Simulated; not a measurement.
Reactions of `[OH][GeH2][NH][SiH](O)F`.

Computed with an electronic-structure code on PBE0-D4/def2-TZVP structures; ΔE is electronic, products minus reactants. CBS: MP2 limit from def2 TZ/QZ plus the TZ coupled-cluster correction, frozen cores. For Ge outer-core shells are correlated without core-valence functions, which leaves a few kJ/mol of doubt a bond. Scalar relativity is left out up to krypton. One conformer a species, not always the lowest.

Question: Order these by ΔE at CCSD(T)/CBS, lowest first. (Best estimate.)
A. `[OH][GeH2][NH][SiH](O)F` + `CO[SiH](O)[SiH3]` → `CO[SiH](O)[GeH2][OH]` + `O[SiH](F)N[SiH3]`
B. `[OH][GeH2][NH][SiH](O)F` + `O=C=C(O)Cl` → `[OH][GeH2][NH][SiH](O)Cl` + `O=C=C(O)F`
C. `[OH][GeH2][NH][SiH](O)F` + `C1C[SiH2]O1` → `O[SiH2][NH][GeH2][OH]` + `FC1CO[SiH2]1`
D. `[OH][GeH2][NH][SiH](O)F` + `C[SiH2]N` → `N[SiH2][SiH](O)F` + `C[NH][GeH2][OH]`
E. `[OH][GeH2][NH][SiH](O)F` + `CC(C)(O)F` → `[OH][GeH2][NH][SiH](O)O` + `CC(C)(F)F`
F. `[OH][GeH2][NH][SiH](O)F` + `F[SiH2][SiH2]S` → `[OH][GeH2][SiH2]S` + `O[SiH](F)N[SiH2]F`
G. `[OH][GeH2][NH][SiH](O)F` + `[SiH3]OBS` → `[OH][GeH2][O][SiH3]` + `O[SiH](F)NBS`
H. `[OH][GeH2][NH][SiH](O)F` + `O[SiH2][O][GeH3]` → `O[SiH](F)[O][GeH3]` + `O[SiH2][NH][GeH2][OH]`

Answer: F (-0.64 eV), A (-0.33 eV), G (-0.10 eV), H (+0.01 eV), E (+0.44 eV), B (+0.87 eV), D (+2.07 eV), C (+2.87 eV).

Largest T1 diagnostic: 0.016, for `O=C=C(O)F`.

Wall times of runs on species here (6 to 14 atoms): PBE0-D4/def2-TZVP relaxation (24 runs), 13 s to 2.2 min each on 2 to 4 threads, plus one NVIDIA H100 GPU for 6 of the runs; PBE0-D4/def2-TZVP vibrational analysis (13 runs), 61 s to 4.1 min each on 2 to 4 threads. They ran on various AMD EPYC, Arm Neoverse and Intel Xeon processors (where recorded). Some hosts and some GPUs were shared, so the times are rough. The program was a development build.
